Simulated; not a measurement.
Ac, 89 electrons, occupied as [Rn] 6d1 7s2. All-electron calculation, scalar-relativistic Kohn-Sham, LDA (Slater exchange, Perdew-Wang correlation), spin-polarised, spherical densities, finite nucleus; open shells are filled with parallel spins first (spin-orbit coupling, left out, can overturn this in heavy ions); Fermi nuclear charge, rms radius 5.6697 fm. Program: a radial shooting solver on a logarithmic mesh with Libxc functionals.

Local quantities along the radius. ELF = 1/(1 + alpha^2) is the electron localisation function; alpha = (tau - tau_W)/tau_unif compares the Pauli kinetic energy density with that of the uniform gas (summed over spins); s = |grad rho|/(2 (3 pi^2)^(1/3) rho^(4/3)) is the reduced gradient; -r V(r) is the screened charge that the Kohn-Sham potential of spin up presents (atomic units). tau is taken from the large components.

r (bohr)    ELF    alpha       s  -r V(r)
0.0018    0.999  0.02906  0.7292    87.89
0.002129  0.999  0.03273  0.6945    87.68
0.002518  0.999  0.03757  0.6683    87.44
0.002979  0.998  0.04408  0.6500    87.16
0.003524  0.997  0.05303  0.6393    86.82
0.004135  0.996  0.06492  0.6363    86.45
0.004892  0.993  0.08288  0.6404    86.00
0.005787  0.988   0.1097  0.6519    85.48
0.006845  0.978   0.1511  0.6705    84.88
0.008033  0.957   0.2129  0.6935    84.22
0.009502  0.909   0.3171  0.7195    83.42
0.01124   0.809   0.4856  0.7390    82.51
0.0133    0.644   0.7429  0.7356    81.46
0.01573   0.464    1.074  0.6857    80.27
0.01846   0.356    1.345  0.5816    78.99
0.02184   0.342    1.388  0.4379    77.48
0.02583   0.427    1.158  0.3231    75.77
0.03056   0.574   0.8610  0.2810    73.86
0.03586   0.693   0.6653  0.3020    71.83
0.04242   0.743   0.5880  0.3617    69.48
0.05018   0.702   0.6517  0.4325    66.89
0.05936   0.558   0.8898  0.4749    64.06
0.07021   0.392    1.246  0.4282    60.99
0.0824    0.357    1.343  0.2991    57.84
0.09747   0.483    1.034  0.2075    54.32
0.1153    0.652   0.7298  0.2374    50.60
0.1364    0.707   0.6445  0.3413    46.72
0.1601    0.600   0.8164  0.4464    42.92
0.1893    0.366    1.317  0.4423    38.85
0.224     0.315    1.473  0.2472    34.73
0.2649    0.522   0.9569  0.1534    30.63
0.3134    0.697   0.6593  0.2405    26.64
0.3678    0.701   0.6530  0.3821    23.09
0.4351    0.545   0.9135  0.5242    19.71
0.5147    0.341    1.389  0.5300    16.69
0.6088    0.369    1.307  0.3739    13.99
0.7145    0.575   0.8592  0.3437    11.71
0.8452    0.655   0.7260  0.4559    9.580
0.9998    0.540   0.9222  0.5911    7.744
1.183     0.384    1.267  0.6344    6.200
1.399     0.390    1.250  0.5708    4.934
1.642     0.543   0.9169  0.5687    3.954
1.942     0.637   0.7547  0.6905    3.117
2.297     0.534   0.9337  0.8706    2.444
2.718     0.330    1.425  0.9940    1.915
3.189     0.246    1.750  0.9771    1.533
3.773     0.326    1.438  0.9534    1.239
4.463     0.509   0.9825   1.120    1.020
5.279     0.605   0.8078   1.536   0.8417
6.245     0.527   0.9480   2.293   0.6819
7.329     0.302    1.520   3.584   0.5367
8.669     0.082    3.346   6.171   0.3909
10.26     0.010    9.782   11.59   0.2604
12.13     0.001    37.86   24.00   0.1555
14.24     0.000    176.7   53.03  0.08477

On this mesh the ELF has minima near r = 0.022, 0.082, 0.22, 0.51, 1.2, 3.2 bohr, which separate the shells, and maxima near 0.042 (0.74), 0.14 (0.71), 0.37 (0.70), 0.85 (0.65), 1.9 (0.64), 5.3 (0.61).

Cost: the calculation behind this took 0.4 s of wall time on one thread of Arm Neoverse N1. The host was shared with other jobs.
